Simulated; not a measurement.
Someone proposes this structure and relaxes it. B(Me)3 (intended: SMILES CB(C)C), every atom displaced at random, sigma 0.20 A.

```xyz
13

B     -0.0428    -0.0677    -0.0272
C      1.3162    -0.2247    -0.5258
H      1.9404    -1.3869     0.0839
H      1.9626     0.9866     0.0627
H      1.7964     0.3233    -1.4400
C     -0.2386    -0.4338     1.3990
H     -0.9864    -1.3486     0.8363
H     -0.9821    -0.2414     2.0422
H      0.1121    -0.9485     1.8110
C     -1.0487     0.6411    -0.7789
H     -1.8514     0.7472    -0.3776
H     -1.5530     0.3280    -1.9168
H     -0.4247     1.6256    -1.1689
```
Charge 0, spin multiplicity 1.

Describe the outcome of relaxing it with PBE0/def2-TZVP, restricted as run.

After 14 energy evaluations the energy has fallen by 254.0 kcal/mol and the intended bonds are there. Against the start: Newly counted as bonds: C2–H3 (1.45 → 1.09 Å), C2–H4 (1.49 → 1.10 Å), C6–H7 (1.31 → 1.10 Å). The end point (C1): minimum.

Final geometry:
```xyz
13

B     -0.0001     0.0127     0.0140
C      1.4964    -0.0858    -0.4468
H      1.9622    -1.0446    -0.2007
H      2.0503     0.6647     0.1375
H      1.6722     0.1439    -1.5003
C     -0.4614    -0.6922     1.3378
H     -1.0152    -1.5959     1.0420
H     -1.1738    -0.0944     1.9140
H      0.3496    -1.0191     1.9926
C     -1.0340     0.7945    -0.8715
H     -1.9926     1.0075    -0.3937
H     -1.2388     0.1815    -1.7611
H     -0.6151     1.7274    -1.2638
```

Bonds are judged by distance (1.2 times the sum of covalent radii, 1.32 for bridging hydrogen, 1.5 where pieces are held stiffly; atoms across a flat four-ring of two O, N, S or halogen bridges, and doubly bridged s-block atoms, are not joined).
